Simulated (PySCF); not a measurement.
Match the calculated data to a structure.

All candidates are C6H3F3O.

* UV, strongest line: among the 6 lowest singlet transitions: S4 at 6.12 eV (203 nm, f = 0.487) [TDDFT PBE0/def2-SVPD]
* NMR, other nuclei: isotropic shieldings of nuclei other than C and H, by class: -271 (1 O), 264 (1 F), 274 (1 F), 375 (1 F) ppm [GIAO PBE0/pcSseg-1]
* Triplet: lowest triplet excitation (Tamm–Dancoff): 2.86 eV [TDA PBE0/def2-SVPD]
* 1H NMR: chemical shifts (computed TMS as zero) by class: 8.35 (1 H), 3.40 (2 H) ppm [GIAO PBE0/pcSseg-1]
* Rotational structure: rotational constants A, B, C: 2.278, 1.013, 0.704 GHz [GFN2-xTB]
* Dipole: 3.16 D [PBE0/def2-SVPD]
* 13C NMR: chemical shifts (computed TMS as zero) by class: 184.1 (1 C), 169.9 (1 C), 159.5 (1 C), 147.4 (1 C), 131.1 (1 C), 52.3 (1 C) ppm [GIAO PBE0/pcSseg-1]
* Polarisability: 77.7 au [PBE0/def2-SVPD]

Electronic properties: PySCF, gas phase, density fitting. Levels stand in brackets. One conformer (not necessarily the lowest) at the GFN2-xTB geometry, without solvent, vibrations or thermal averaging. NMR values are class means; diastereotopic atoms form classes of their own.

Question: Which candidate is it?
A. `O=C1CC=C1C(F)=C(F)F`
B. `C=C(C#CC(F)(F)F)C=O`
C. `FC(F)=C(F)c1ccco1`
D. `CC(=O)C#CC(F)=C(F)F`

Answer: A. It is `O=C1CC=C1C(F)=C(F)F`. Numbering: `[O:1]=[C:2]1[CH2:3][CH:4]=[C:5]1[C:6]([F:7])=[C:8]([F:9])[F:10]`. Its formula, C6H3F3O, gives 4 degrees of unsaturation: 1 ring and 3 π bonds in the structure found. 6 carbons fall into 6 classes; from least to most shielded: ketone carbonyl carbon [C2] (184.1 ppm), =CF2 carbon [C8] (169.9 ppm), alkene CH carbon [C4] (159.5 ppm), fully substituted alkene carbon [C5] (147.4 ppm), vinylic C–F carbon [C6] (131.1 ppm), sp3 carbon next to a carbonyl [C3] (52.3 ppm). Hydrogen classes from least to most shielded: 1 H on an alkene CH carbon, C4 (8.35 ppm), 2 H on an sp3 carbon next to a carbonyl, C3 (3.40 ppm). The other shieldings belong to: -271 ppm, ketone oxygen [O1]; 264 ppm, vinyl fluorine [F10]; 274 ppm, vinyl fluorine [F9]; 375 ppm, vinyl fluorine [F7]. The optimised geometry has point group Cs and is an asymmetric top.

The others, at the same levels:
- `FC(F)=C(F)c1ccco1` fails: its computed 13C shifts are 167.5 (1 C), 149.0 (1 C), 148.4 (1 C), 134.0 (1 C), 118.7 (1 C), 116.5 (1 C) ppm, 1H shifts are 7.62 (1 H), 6.94 (1 H), 6.84 (1 H) ppm and rotational constant A is 2.862 GHz (against 2.278 GHz).
- `C=C(C#CC(F)(F)F)C=O` fails: its computed 13C shifts are 190.7 (1 C), 150.2 (1 C), 130.8 (1 C), 124.3 (1 C), 92.4 (1 C), 88.2 (1 C) ppm, 1H shifts are 9.70 (1 H), 7.48 (1 H), 6.78 (1 H) ppm and rotational constant A is 3.256 GHz (against 2.278 GHz).
- `CC(=O)C#CC(F)=C(F)F` fails: its computed 13C shifts are 184.6 (1 C), 176.5 (1 C), 123.6 (1 C), 112.9 (1 C), 81.2 (1 C), 35.4 (1 C) ppm, 1H shifts are 2.47 (3 H) ppm and rotational constant A is 2.905 GHz (against 2.278 GHz).

Each candidate is one conformer, not necessarily the lowest. Dipoles, sizes and rotational constants follow the conformer. The torsions of the flexible species, by atom-mapped SMILES:
- `[O:1]=[C:2]1[CH2:3][CH:4]=[C:5]1[C:6]([F:7])=[C:8]([F:9])[F:10]`: C4–C5–C6–F7 0°
- `[F:1][C:2]([F:3])=[C:4]([F:5])[c:6]1[cH:7][cH:8][cH:9][o:10]1`: C2–C4–C6–C7 180°
- `[CH2:1]=[C:2]([C:3]#[C:4][C:5]([F:6])([F:7])[F:8])[CH:9]=[O:10]`: C1–C2–C9–O10 0°

Run times: 6 timed runs behind this (inputs of 13 atoms) needed 25 s to 1.8 min of wall time each (median 35 s), on one thread of Arm Neoverse V1 (where recorded). Among them: PBE0/pcSseg-1 NMR shielding (4 runs), 25 to 38 s each; TDDFT PBE0/def2-SVPD, 42 s. The times give a sense of scale, and aren't a controlled comparison. Some hosts were shared with other jobs, which can slow a run.
